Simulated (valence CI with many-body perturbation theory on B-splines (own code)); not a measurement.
Which ion has this spectrum?

A relativistic CI+MBPT calculation for an atom or ion with 65 electrons gives these levels (cm⁻¹):

```
  J  Parity        E     g
3/2     odd        0  1.35
3/2     odd   823854  1.46
5/2     odd   853410  1.20
1/2     odd   891836  0.66
3/2    even   994084  0.79
5/2    even  1182590  1.21
5/2    even  1470073  1.47
1/2    even  1551304  2.07
3/2    even  1559009  1.18
3/2     odd  1721526  1.31
```

The energies are calculated, and their last digits are not significant.

Task: Which is it?
A. Es34+
B. Fm35+
C. Cf33+
D. Cm31+

Result: C. Cf33+, ground level (5s^2 5p1/2^2 5p3/2) J=3/2.

The calculation behind this took 2 min of wall time on one thread of Arm Neoverse V2. The host was shared with other jobs, which can slow a run.
